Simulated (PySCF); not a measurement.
Polarisability and C₆ of Po⁺ (polonium, charge +1)

[Xe] 4f14 5d10 6s2 6p3, high-spin 4S determinant. Computed with PySCF 2.14 in aug-cc-pVQZ-DK3, with the spin-free X2C one-electron Hamiltonian (Gaussian nucleus). Coupled (time-dependent) response in atomic units; α is the mean over directions.

| method | mean α (bohr³) | C₆ (like pair) | S(−4) |
| --- | --- | --- | --- |
| UHF | 25.06 | 240.9 | 123.4 |

S(−4) is the Cauchy moment in α(ω) = α(0) + S(−4) ω² + …

α(iu) at UHF:

```tsv
u (hartree)	α(iu) (bohr³)
0	25.06
0.0500	24.75
0.100	23.89
0.200	21.07
0.300	17.78
0.500	12.30
0.750	8.139
1.00	5.817
1.50	3.515
2.00	2.419
3.00	1.378
5.00	0.6205
```

For an ion, C₆ is the dispersion term alone; charge-induced terms of lower order in 1/R come first.

Spin-orbit coupling, which splits the p, d and f shells strongly at this Z, is absent. Spin-orbit coupling is strong in this species (close to jj coupling), so the high-spin LS determinant is a model state, not a physical level.
